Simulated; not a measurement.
Input file:

```yaml
crystal:
  periodic: [false, false, false]
  atoms:
    - { symbol: W, position_ang: [-0.009521, -0.47759, 0.519194] }
    - { symbol: H, position_ang: [0.458405, 1.230239, 0.453894] }
    - { symbol: H, position_ang: [1.528547, 0.182841, 0.20999] }
    - { symbol: H, position_ang: [-0.380514, 1.369148, 0.346762] }
    - { symbol: H, position_ang: [-1.484018, 0.329167, 0.258076] }
    - { symbol: O, position_ang: [0.041743, -2.359287, 0.464399] }
    - { symbol: H, position_ang: [0.467828, -3.175662, 0.829844] }
    - { symbol: H, position_ang: [-0.036402, 0.166619, -1.068328] }
    - { symbol: Cl, position_ang: [-0.204468, 0.237424, 2.748469] }
magnetization:
  spin_polarized: true
  initial_magnetization: 1
basis:
  gaussian: { orbitals: def2-SVP }
hamiltonian:
  xc: r2scan
  dispersion: d4
relax:
  f_tol: 0.03
  max_steps: 50
```

Launched with:

```bash
$ dft run input.yaml --threads 4 --pin off --max-ram 5120MiB --backend cpu --events-out ev --progress --plain --runs-dir out
```

Hardware: 4 threads of Arm Neoverse V1, with other jobs on the host.

Task: Roughly how long does this run take, and how much memory?

Result: 89 s, with a peak of 0.26 GiB, for 22 ionic steps.
